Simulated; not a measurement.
A nudged elastic band was laid between two geometries of ClH3Sn + H2 (7 atoms, charge 0, multiplicity 1).

These are results of an electronic-structure code, RKS PBE-D4/def2-TZVP, not measurements.

```json
{
  "movable images": "9",
  "climbing image": "yes",
  "spring": "5.0 eV/Å²",
  "optimiser": "quadratic models (default)",
  "start path": "through a guess of the saddle point",
  "force threshold": "0.03 eV/Å",
  "iteration limit": "60",
  "end points": "relaxed"
}
```

First end point:

```xyz
7
Properties=species:S:1:pos:R:3
Sn 0.402 0.000 -0.092
Cl 0.526 0.000 2.263
H 2.024 0.000 -0.647
H -0.443 1.428 -0.519
H -0.443 -1.428 -0.519
H -3.082 0.000 1.155
H -2.539 0.000 1.677
```

Last end point:

```xyz
7
Properties=species:S:1:pos:R:3
Sn -0.312 0.000 -0.598
Cl -0.831 0.000 3.749
H 1.293 0.000 0.002
H -0.613 1.409 -1.525
H -0.613 -1.410 -1.526
H -1.401 0.000 0.746
H -1.079 0.000 2.471
```

(1) What changes between the two ends?

(2) What energy profile does the band end with?

(3) What is the geometry of the highest image?

## Answers

(1) Bonds broken: Sn1–Cl2, H6–H7. Bonds formed: Sn1–H6, Cl2–H7. ClH3Sn + H2 becomes ClH + H4Sn.

(2) It converged. The highest image is number 6 of 0 to 10, 170.5 kJ/mol above the first end and 103.5 kJ/mol above the last; the last end lies 67.0 kJ/mol above the first. A vibrational analysis at the climbing image gives 2 clearly imaginary modes (938i, 129i cm⁻¹): a point of higher order, so a lower path passes nearby. The orbitals stay closed-shell, which can raise the energy where a bond breaks towards radicals; this wasn't checked here.

| image | path coordinate (Å) | energy (kJ/mol) | Sn1–Cl2 (Å) | H6–H7 (Å) | Sn1–H6 (Å) |
| --- | --- | --- | --- | --- | --- |
| 0 | 0.00 | 0.0 | 2.36 | 0.75 | 3.70 |
| 1 | 0.40 | 1.3 | 2.36 | 0.75 | 3.33 |
| 2 | 0.81 | 7.7 | 2.37 | 0.75 | 3.00 |
| 3 | 1.21 | 25.9 | 2.39 | 0.76 | 2.70 |
| 4 | 1.61 | 64.0 | 2.46 | 0.77 | 2.41 |
| 5 | 2.02 | 126.9 | 2.64 | 0.81 | 2.16 |
| 6 | 2.42 | 170.5 | 2.87 | 0.98 | 1.97 |
| 7 | 2.95 | 119.0 | 3.22 | 1.31 | 1.79 |
| 8 | 3.48 | 79.0 | 3.63 | 1.53 | 1.74 |
| 9 | 4.01 | 67.8 | 4.08 | 1.76 | 1.73 |
| 10 | 4.54 | 67.0 | 4.38 | 1.75 | 1.73 |

(3) 
```xyz
7
Properties=species:S:1:pos:R:3
Sn -0.238 0.000 -0.179
Cl -0.045 0.000 2.690
H 1.459 0.000 0.052
H -0.756 1.452 -0.937
H -0.756 -1.452 -0.937
H -1.879 0.000 0.908
H -1.341 0.000 1.720
```

Time of the run: 87 s on 4 threads of Arm Neoverse V1, with other jobs on the host, peak memory 0.2 GiB.
